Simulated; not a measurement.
Am40+, configuration [Kr] 4d10 4f8 7d1 (not the ground configuration).

Calculated with a radial shooting solver on a logarithmic mesh with Libxc functionals: Dirac Kohn-Sham, LDA (Slater exchange, Perdew-Wang correlation), spin-unpolarised, spherical densities, finite nucleus; open shells fill j = l - 1/2 first; Fermi nuclear charge, rms radius 5.9048 fm.

Energy parts (hartree):
| part | energy |
|---|---|
| total | -29533.0621 |
| kinetic | 36944.2081 |
| electron-nucleus | -73627.6346 |
| Hartree | 7577.5200 |
| exchange-correlation | -427.1556 |

Orbitals (lengths in bohr, moments of r in powers of bohr; <r^-3> diverges for s and p1/2):
orbital,occ.,eigenvalue (hartree),<r^4>,<r^-3>,<r^2>,small-component weight
1s1/2,2,-4651.955,1.656e-07,-,0.0002394,1.37e-01
2s1/2,2,-926.7698,0.00002206,-,0.003504,3.25e-02
2p1/2,2,-898.0928,0.00001244,-,0.002392,3.28e-02
2p3/2,4,-732.9950,0.00002480,39740,0.003551,2.73e-02
3s1/2,2,-278.6925,0.0007719,-,0.02255,1.13e-02
3p1/2,2,-265.4239,0.0006476,-,0.02014,1.13e-02
3p3/2,4,-226.7742,0.001062,10090,0.02609,9.69e-03
3d3/2,4,-205.6228,0.0006626,1801,0.01946,9.57e-03
3d5/2,6,-197.8974,0.0007614,1361,0.02103,9.18e-03
4s1/2,2,-110.7459,0.01364,-,0.09825,4.44e-03
4p1/2,2,-104.6728,0.01345,-,0.09655,4.36e-03
4p3/2,4,-93.48717,0.02011,2998,0.1188,3.79e-03
4d3/2,4,-83.83346,0.01916,519.9,0.1134,3.61e-03
4d5/2,6,-81.69276,0.02125,384.6,0.1197,3.48e-03
4f5/2,6,-69.40447,0.01685,102.2,0.1020,3.17e-03
4f7/2,2,-68.78033,0.01762,95.75,0.1046,3.12e-03
7d3/2,1,-21.07570,5.926,58.81,2.126,6.86e-04
7d5/2,0,-20.83407,6.203,44.09,2.175,6.78e-04

The highest occupied level is 7d3/2 at -573.50 eV. Summed over all electrons, <r^2> = 5.404 bohr^2, which gives a Langevin (diamagnetic) susceptibility term of -4.28 x 10^-6 cm^3/mol. The electron density at the nucleus is 7.831e+06 e/bohr^3. The density falls to 0.001 e/bohr^3 at r = 2.27 bohr.

Time and hardware: the calculation behind this took 0.17 s on one thread (processor not recorded).
